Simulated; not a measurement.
Polarisabilities and homonuclear dispersion coefficients (atomic units). Method: scalar-relativistic Kohn-Sham, LDA (Slater exchange, Perdew-Wang correlation), spin-polarised, spherical densities, finite nucleus; open shells are filled with parallel spins first (spin-orbit coupling, left out, can overturn this in heavy ions); Fermi nuclear charge, rms radius of each element as measured or else 0.836 A^(1/3) + 0.57 fm; computed with a radial shooting solver on a logarithmic mesh with Libxc functionals. Response by self-consistent Sternheimer equations with the Hartree and adiabatic LDA kernel, the relativistic mass of each level held fixed and spin-orbit coupling left out. For heavy and open-shell atoms this level of theory can miss by tens of per cent. "Uncoupled" leaves out the induced potential. Quadrupole and octupole values are given only where no p, d or f shell is open.

species      configuration  alpha1 (bohr^3)  alpha1, uncoupled  alpha2 (bohr^5)  alpha3 (bohr^7)     C6     C8  recommended alpha1
Sg2+     [Rn] 5f14 6d3 7s1            21.18              34.84                -                -  178.4      -                   -
Er+          [Xe] 4f12 6s1            58.36              91.07                -                -  457.1      -                   -
Gd3+              [Xe] 4f7            5.786              10.86                -                -  32.34      -                   -
At+               [Hg] 6p4            24.37              39.45                -                -  244.3      -                   -
V+                [Ar] 3d4            18.22              22.02                -                -  69.46      -                   -
Lu+          [Xe] 4f14 6s2            55.40              98.98            882.1             7878  539.4  33300                   -
Co            [Ar] 3d7 4s2            49.20              89.60                -                -  405.7      -            55 +/- 4

Recommended values: Schwerdtfeger and Nagle, table of static dipole polarisabilities (2023 update), measured or computed.

Timing: 7 timed runs behind this took 0.49 to 2.1 s of wall time each (median 1.4 s), on one thread (processor not recorded).
